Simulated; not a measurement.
Fl, configuration [Rn] 5f14 6d10 7s2 7p2 (a chosen configuration; the ground configuration is not known).

Method: Dirac Kohn-Sham, BLYP, spin-unpolarised, spherical densities, finite nucleus; open shells fill j = l - 1/2 first; Fermi nuclear charge, rms radius 6.1 fm; computed with a radial shooting solver on a logarithmic mesh with Libxc functionals.

Energy parts (Ry):
total: -99496.2135
kinetic: 145048.6231
electron-nucleus: -278329.5429
Hartree: 35247.8078
exchange-correlation: -1463.1016

Orbitals (lengths in bohr, moments of r in powers of bohr):
orbital  occ.  eigenvalue (Ry)       <r^4>  small-component weight
1s1/2       2        -14768.14   5.567e-08                2.15e-01
2s1/2       2        -3027.039   6.573e-06                5.35e-02
2p1/2       2        -2957.250   3.358e-06                5.44e-02
2p3/2       4        -2074.113  0.00001081                4.04e-02
3s1/2       2        -814.2500   0.0002384                1.88e-02
3p1/2       2        -778.4053   0.0001900                1.90e-02
3p3/2       4        -564.2535   0.0004402                1.48e-02
3d3/2       4        -506.4435   0.0002635                1.47e-02
3d5/2       6        -470.7274   0.0003245                1.39e-02
4s1/2       2        -234.4824    0.004469                7.37e-03
4p1/2       2        -216.5499    0.004261                7.32e-03
4p3/2       4        -155.1916    0.008741                5.71e-03
4d3/2       4        -126.9655    0.008217                5.48e-03
4d5/2       6        -117.2598    0.009730                5.15e-03
4f5/2       6        -80.26553    0.007842                4.80e-03
4f7/2       8        -77.39339    0.008481                4.66e-03
5s1/2       2        -61.77871     0.06391                2.82e-03
5p1/2       2        -53.62768     0.06897                2.72e-03
5p3/2       4        -35.82974      0.1398                2.06e-03
5d3/2       4        -23.87465      0.1819                1.82e-03
5d5/2       6        -21.38814      0.2170                1.69e-03
5f5/2       6         -7.21121      0.4353                1.26e-03
5f7/2       8         -6.66934      0.4799                1.21e-03
6s1/2       2        -11.60080       1.067                8.64e-04
6p1/2       2         -8.57854       1.389                7.69e-04
6p3/2       4         -4.71333       3.376                5.09e-04
6d3/2       4         -1.24049       11.19                3.08e-04
6d5/2       6         -0.92699       16.07                2.64e-04
7s1/2       2         -0.95918       48.62                1.37e-04
7p1/2       2         -0.35668       156.9                7.97e-05
7p3/2       0         -0.10527        1111                2.83e-05

The highest occupied level is 7p1/2 at -4.853 eV. The density falls to 0.001 e/bohr^3 at r = 4.48 bohr. The electron density at the nucleus is 4.197e+07 e/bohr^3.

Run time: the calculation behind this took 0.26 s (wall time) on one thread (processor not recorded).
